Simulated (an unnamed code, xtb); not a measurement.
One start, two levels: Cl2GeH (intended: SMILES [Cl][GeH][Cl]), all coordinates scaled by 1.25.

```xyz
4

Cl     2.0164    -1.3064     0.0450
Ge     0.2167     0.6752     0.3870
Cl    -2.0473    -0.6030     1.1110
H     -0.1858     1.2341    -1.5430
```
Charge 0, spin multiplicity 2.

With GFN2-xTB as run in xtb 6.7.1 the first stationary point (minimum) lies 42.8 kcal/mol below the start; the intended bonds are there; point group Cs.

Task: What does PBE0/def2-TZVP, unrestricted (unnamed code) give from the same start?

Result: The same connectivity: the first stationary point (not tested (no Hessian)) lies 71.1 kcal/mol below the start; the intended bonds are there; point group Cs.
Distances (Å): Cl1–Ge2 2.151, Ge2–Cl3 2.151, Ge2–H4 1.555; angles (°): Cl1–Ge2–Cl3 108.3, Cl1–Ge2–H4 107.4, Cl3–Ge2–H4 107.4. GFN2-xTB: This xTB method has no spin polarisation; the multiplicity only sets the occupations.
PBE0: <S²> = 0.75. Bonds are judged by distance (1.2 times the sum of covalent radii, 1.32 for bridging hydrogen, 1.5 where pieces are held stiffly; atoms across a flat four-ring of two O, N, S or halogen bridges, and doubly bridged s-block atoms, are not joined).
